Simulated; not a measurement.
An input meant for the cluster Ge2Se (charge 0, singlet).

```yaml
crystal:
  periodic: [false, false, false]
  atoms:
    - {symbol: Ge, position_ang: [-0.749088, 0.930332, 0.795468]}
    - {symbol: Ge, position_ang: [-0.125883, -1.427982, 0.066681]}
    - {symbol: Se, position_ang: [0.874981, 0.497650, -0.862149]}
basis:
  gaussian: {orbitals: aug-cc-pVDZ, final_grid: {core_spheres: 8, valence_spheres: 7, degree: 23}}
magnetization: {spin_polarized: true, initial_magnetization: 1}
hamiltonian: {xc: {name: BLYP}, dispersion: d3bj}
output: {forces: true}
```

```sh
$ dft run in.yaml --threads 4 --pin off --events-out ev --progress --plain --max-ram 3916MiB
```

(1) Predict how the program answers.

## Answers

(1) The input was rejected before any iteration. The number of unpaired electrons doesn't fit the electron count.
```
Error: a molecule whose nuclei and cores have a total charge of 98 cannot have a net charge of 0 together with 1 unpaired electrons
```

The run behind this (3 atoms in its input) lasted 0.05 s of wall time on 4 threads of Arm Neoverse V1. The host was shared with other jobs. The program was a development build.
